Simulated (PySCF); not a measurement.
PySCF input:

```python
from pyscf import gto, scf, dft

mol = gto.M(
    atom='''
    O     1.15230197   -0.04300574    0.03429933
    C    -0.04514173    0.30991463    0.00244234
    O    -1.09223509   -0.36937562   -0.03754919
    H    -0.20968472    1.43956304    0.01134476
    ''',
    basis='def2-tzvpd',
    charge=-1,
    spin=0,
    verbose=4,
)

mf = dft.RKS(mol, xc='tpssh').density_fit(auxbasis='def2-universal-jkfit')
mf.grids.level = 3
mf.conv_tol = 1e-9
mf.max_cycle = 100
mf.max_memory = 1500
mf.kernel()
if not mf.converged:
    mf = mf.newton()
    mf.kernel(mf.make_rdm1())
mf.analyze()
```

Problem. Predict the final energy.

Solution. -189.28683 Eh (TPSSh/def2-TZVPD).
